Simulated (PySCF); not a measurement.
CH5S, SMILES C[SH2+], charge +1. Atoms are numbered in the order given.

```xyz
7

C     -1.2002    -0.0293     0.0000
S      0.6207     0.1112     0.0000
H     -1.5395     0.4936     0.8923
H     -1.5395     0.4936    -0.8923
H     -1.5023    -1.0719     0.0000
H      0.9256    -0.7596     0.9898
H      0.9256    -0.7596    -0.9898
```
Charge +1, spin multiplicity 1.

The structure is a stationary point at B3LYP-D3(BJ)/def2-TZVP. The isomer is the one that the SMILES or the coordinates give; other isomers of the formula were not compared.

The numbers are results of HF/def2-TZVPD run with PySCF, not measurements.

Mulliken values depend strongly on the basis, most of all with diffuse functions as here. ESP charges are fitted to the potential on shells at 1.4 to 2.0 van der Waals radii. Atomic charges (e):

```csv
atom,ESP fit,Mulliken,IAO,meta-Löwdin
C1,-0.36,-0.31,?,-0.34
S2,0.27,-0.06,?,0.57
H3,0.23,0.23,?,0.17
H4,0.23,0.23,?,0.17
H5,0.17,0.24,?,0.16
H6,0.23,0.34,?,0.14
H7,0.23,0.34,?,0.14
```

Question: Complete the blanks. (Estimate from the structure and the level; the computed values follow.)

Answer: 
- C1, IAO: -0.46
- S2, IAO: 0.58
- H3, IAO: 0.20
- H4, IAO: 0.20
- H5, IAO: 0.20
- H6, IAO: 0.14
- H7, IAO: 0.14
